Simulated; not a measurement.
The structure below was handed to an optimiser as a first guess. SbCl3 (intended: SMILES [Cl][Sb]([Cl])[Cl]), positions of Sb1 and Cl2 exchanged; pre-relaxed with PBE/def2-TZVP with def2 ECPs. The geometry shown is the pre-relaxed one.

```xyz
4

Sb    -2.0047    -1.1247    -0.0590
Cl    -0.0948    -0.0537     0.4461
Cl     0.0431     2.3832    -0.1917
Cl     2.0564    -1.2048    -0.1953
```
Charge 0, spin multiplicity 1.

Method: frozen-core MP2/def2-TZVP with def2 ECPs, restricted as run.

The run did not converge; its last values are not results. Cause: geometry relaxation did not converge after 150 steps: the force threshold (4.0e-3 eV/Å) was not met. The largest force component was still reported as 74 eV/Å although the atoms had almost stopped moving, which points to a numerical problem in the forces rather than a near miss of the threshold. A Cl atom still sat at the centre, so the intended SbCl3 structure was not recovered.

It made 150 energy evaluations.
